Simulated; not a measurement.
All-electron atom: Yb2+ in [Xe] 4f14. All-electron calculation, Dirac Kohn-Sham, PBEsol, spin-unpolarised, spherical densities, finite nucleus; Fermi nuclear charge, rms radius 5.3108 fm. Program: a radial shooting solver on a logarithmic mesh with Libxc functionals.

Unscreened Slater integrals over Kohn-Sham orbitals (hartree). Large and small components are both included.

integral            value
F0(4f7/2,4f7/2)    1.2046
F2(4f7/2,4f7/2)   0.55414
F4(4f7/2,4f7/2)   0.34434
F6(4f7/2,4f7/2)   0.24683
F0(4f7/2,4f5/2)    1.2184
F2(4f7/2,4f5/2)   0.56151
F4(4f7/2,4f5/2)   0.34912
G2(4f7/2,4f5/2)   0.55987
G4(4f7/2,4f5/2)   0.34815
G6(4f7/2,4f5/2)   0.24962
F0(4f7/2,5p3/2)   0.73587
F2(4f7/2,5p3/2)   0.24321
G2(4f7/2,5p3/2)   0.13048
G4(4f7/2,5p3/2)  0.098642
F0(4f7/2,5p1/2)   0.78497
G4(4f7/2,5p1/2)   0.11683
F0(4f5/2,4f5/2)    1.2325
F2(4f5/2,4f5/2)   0.56920
F4(4f5/2,4f5/2)   0.35411
F0(4f5/2,5p3/2)   0.73942
F2(4f5/2,5p3/2)   0.24068
G2(4f5/2,5p3/2)   0.12604
G4(4f5/2,5p3/2)  0.095840
F0(4f5/2,5p1/2)   0.78919
G2(4f5/2,5p1/2)   0.15167
F0(5p3/2,5p3/2)   0.61142
F2(5p3/2,5p3/2)   0.32750
F0(5p3/2,5p1/2)   0.63483
G2(5p3/2,5p1/2)   0.33475
F0(5p1/2,5p1/2)   0.66202

Run time: the run behind this took 0.22 s (wall time) on one thread of Arm Neoverse N1. The host was shared, so the time is rough.
